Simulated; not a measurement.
Input:

Input:
```yaml
crystal:
  periodic: [false, false, false]
  atoms:
    - {symbol: C, position_ang: [-0.70583532, -0.33943831, -0.62108635]}
    - {symbol: C, position_ang: [-1.31256885, 1.00222907, -0.84455458]}
    - {symbol: C, position_ang: [-1.56391205, -1.44235629, -0.10568798]}
    - {symbol: C, position_ang: [0.78327126, -0.43214677, -0.45764110]}
    - {symbol: C, position_ang: [1.21904126, 0.03817444, 0.90834876]}
    - {symbol: C, position_ang: [1.92910642, 1.13401479, 1.14449805]}
    - {symbol: H, position_ang: [-1.44425902, 1.55450737, 0.09915756]}
    - {symbol: H, position_ang: [-0.68483800, 1.62736178, -1.48407883]}
    - {symbol: H, position_ang: [-2.30166850, 0.92289885, -1.30256073]}
    - {symbol: H, position_ang: [-2.54093458, -1.45266235, -0.59589390]}
    - {symbol: H, position_ang: [-1.76262143, -1.34169259, 0.97397010]}
    - {symbol: H, position_ang: [-1.09662913, -2.41959310, -0.24911506]}
    - {symbol: H, position_ang: [1.10487247, -1.46952661, -0.60024141]}
    - {symbol: H, position_ang: [1.28530552, 0.17629335, -1.21612667]}
    - {symbol: H, position_ang: [0.87671746, -0.56398314, 1.74582389]}
    - {symbol: H, position_ang: [2.18570081, 1.44071763, 2.15060960]}
    - {symbol: H, position_ang: [2.28373809, 1.76281735, 0.33519465]}
basis:
  gaussian:
    orbitals: cc-pVQZ
hamiltonian:
  xc: pbe
magnetization: {spin_polarized: true, initial_magnetization: 1}
correlation: {method: rpa, electrons: outside_noble_gas}
```

Question: Which total energy does the run end on?

Answer: -235.39437 Eh (RPA@PBE/cc-pVQZ). The basis has 660 functions.
